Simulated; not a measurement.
Computed with an electronic-structure code on PBE0-D4/def2-TZVP structures; ΔE is electronic, products minus reactants. CCSD(T)/CBS is the MP2 limit (def2-TZVPP, def2-QZVPP) plus CCSD(T) − MP2 in def2-TZVPP, frozen cores. One conformer a species, not always the lowest.

`C=C=C([SiH3])BF` + `FCO[SiH3]` → `FBOCF` + `C=C=C([SiH3])[SiH3]`  (redistribution)

```
              species  SCS-MP2/def2-TZVPP energy (Eh)
    `C=C=C([SiH3])BF`                      -531.20264
          `FCO[SiH3]`                      -504.92916
              `FBOCF`                      -339.26830
`C=C=C([SiH3])[SiH3]`                      -696.87609
```

Problem. Work out ΔE.

Solution. ΔE = (-339.26830) + (-696.87609) − (-531.20264) − (-504.92916) = -0.01259 Eh = -7.9 kcal/mol. CCSD(T)/CBS gives -8.2 kcal/mol.

Largest T1 diagnostic among the species: 0.014.

In def2-TZVPP, CCSD(T) changes the Hartree–Fock value by −2.3 kcal/mol (the triples alone add −0.3 kcal/mol) and MP2 changes it by −2.2 kcal/mol.

Wall-clock times of runs on species here (8 to 13 atoms): PBE0-D4/def2-TZVPP single point (4 runs), 3.3 to 4.8 s each; CCSD(T)/def2-TZVPP single point (4 runs), 94 s to 4.8 min each. They ran on 2 to 4 threads of various Arm Neoverse processors. The hosts were shared, and the program was a development build.
